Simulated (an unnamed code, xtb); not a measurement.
Species: HBr$_{2}$, charge -1, multiplicity 1. It need not be the lowest isomer of its formula. 
Coordinates optimised at B3LYP-D3(BJ)/def2-TZVP (unnamed code):
```
Br
H 1 1.7252
Br 2 1.7252 1 180.00
```
Charge -1, spin multiplicity 1.

Harmonic wavenumbers from GFN2-xTB (xtb, at its own minimum), cm⁻¹: 98, 155, 682, 682.

**Question.** Give the harmonic wavenumbers at B3LYP-D3(BJ)/def2-TZVP (unnamed code, finite differences of forces, unscaled).

**Answer.** 196, 714, 714, 789 cm⁻¹. Zero-point energy 3.4 kcal/mol.

**Question.** From these and the geometry, give the ideal-gas thermochemistry at 298.15 K and 1 atm (rigid rotor, harmonic oscillator).

**Answer.** Point group D∞h, rotational symmetry number 2. Rotational constants 1.063, 1.063 GHz. S(trans) 41.13, S(rot) 17.85, S(vib) 2.97, S(elec, spin only) 0.00, S 61.9 cal/(mol K). H(298) - H(0) 2.62 kcal/mol; G - E(el) -12.4 kcal/mol.
